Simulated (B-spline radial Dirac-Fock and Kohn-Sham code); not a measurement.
# Elastic scattering of 3.05 keV electrons by neutral radon

The computed values come from a radial finite-basis atomic code: relativistic (Dirac) partial waves in the static field of the Dirac-Fock atom with Furness-McCarthy exchange, without polarisation or absorption potentials.

Input of the calculation (task.json; shells as n, l, electrons):

```json
{"items": [{
  "Z": 86,
  "q": 0,
  "cfg": [[1, 0, 2], [2, 0, 2], [2, 1, 6], [3, 0, 2], [3, 1, 6], [3, 2, 10], [4, 0, 2], [4, 1, 6], [4, 2, 10], [4, 3, 14], [5, 0, 2], [5, 1, 6], [5, 2, 10], [6, 0, 2], [6, 1, 6]],
  "A": 222,
  "rrms": 5.6915,
  "do": "elastic",
  "energies": [[3050.0, 0]],
  "theta": [0, 10, 20, 30, 40, 50, 60, 70, 80, 90, 100, 110, 120, 130, 140, 150, 160, 170, 180]
}]}
```

Run with: `python xray2_run.py task.json out`

```
θ (°)  dσ/dΩ (a₀²/sr)  Sherman function
    0             258             0.000
   10            9.54             0.001
   20            1.28            -0.007
   30           0.426            -0.016
   40           0.201             0.026
   50           0.114             0.078
   60          0.0673             0.040
   70          0.0447            -0.115
   80          0.0398            -0.190
   90          0.0444            -0.075
  100          0.0460             0.082
  110          0.0354             0.232
  120          0.0166             0.403
  130         0.00855            -0.040
  140          0.0343            -0.270
  150           0.103            -0.150
  160           0.198            -0.080
  170           0.281            -0.035
  180           0.315             0.000
```

**Question.** What integrated cross sections go with this distribution?

**Answer.** The total elastic cross section is 6.92 a₀², the first transport cross section 0.857 a₀² and the second, weighted with (3/2) sin²θ, 0.903 a₀². The mean deflection is ⟨1 − cos θ⟩ = 0.124, and 5.0 % of the collisions scatter beyond 90°.

On this grid of angles the cross section has minima near 80°, 130°.
